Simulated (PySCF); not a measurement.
- coordinates at the PBE0-D3(BJ)/def2-SVP level
- PBE0/pcSseg-1 with gauge-including orbitals
- run in PySCF
- no solvent, rapidly exchanging positions averaged, single conformer, no relativistic terms

References, each an isolated molecule treated in the same way: TMS for ¹H (31.27 ppm), ¹³C (184.41 ppm). Carbons bonded to boron are broad in practice. Shifts are as computed. Against solution values, carbons near 30 ppm lie about +2 ppm off and those near 130 ppm about +5 ppm; carbons on Br a further +13 ppm. Of 1313 compounds with measured shifts, 239 miss one by over three times the rms of a fit or turn the order of signals round; such compounds aren't used in these exercises. Spin–orbit coupling, which shields carbons bonded to Br, is absent.

**Question.** Order these molecules by the shift of their most shielded carbon, lowest δ first.
A. COC(=O)[SiH2]OC(C)=O
B. C[Si](C)(CF)O[SiH3]
C. S=[P@]12CC[C@H](CC1)C2

**Answer.** B (-2.7 ppm, methyl carbon bonded to Si), A (22.2 ppm, methyl carbon α to a carbonyl), C (30.4 ppm, sp3 CH2 bonded to P).

**Question.** Order these molecules by the shift of their most deshielded carbon-bound hydrogen, lowest δ first.
A. S=[P@]12CC[C@H](CC1)C2
B. COC(=O)[SiH2]OC(C)=O
C. C[Si](C)(CF)O[SiH3]

**Answer.** A (1.89 ppm, hydrogen on an sp3 CH in a ring), B (3.71 ppm, hydrogen on a methyl carbon bonded to O), C (4.37 ppm, hydrogen on an sp3 CH2 bonded to F and Si).

**Question.** How many ¹³C and ¹H signals does each give (equivalence by symmetry and fast rotation, but not about amide C–N or C=N bonds)? `COC(=O)[SiH2]OC(C)=O`, `S=[P@]12CC[C@H](CC1)C2`, `C[Si](C)(CF)O[SiH3]`, `FB(F)[C@H]1CC[C@@H](Br)CC1`

**Answer.** COC(=O)[SiH2]OC(C)=O: 4 C, 3 H; S=[P@]12CC[C@H](CC1)C2: 4 C, 6 H; C[Si](C)(CF)O[SiH3]: 2 C, 3 H; FB(F)[C@H]1CC[C@@H](Br)CC1: 4 C, 6 H.

Timing: 4 timed runs behind this (PBE0/pcSseg-1 NMR shielding; inputs of 17 to 20 atoms) took 23 to 73 s of wall time each, on one thread of Arm Neoverse V1 or Arm Neoverse V2. The hosts were shared with other jobs, which can slow a run.
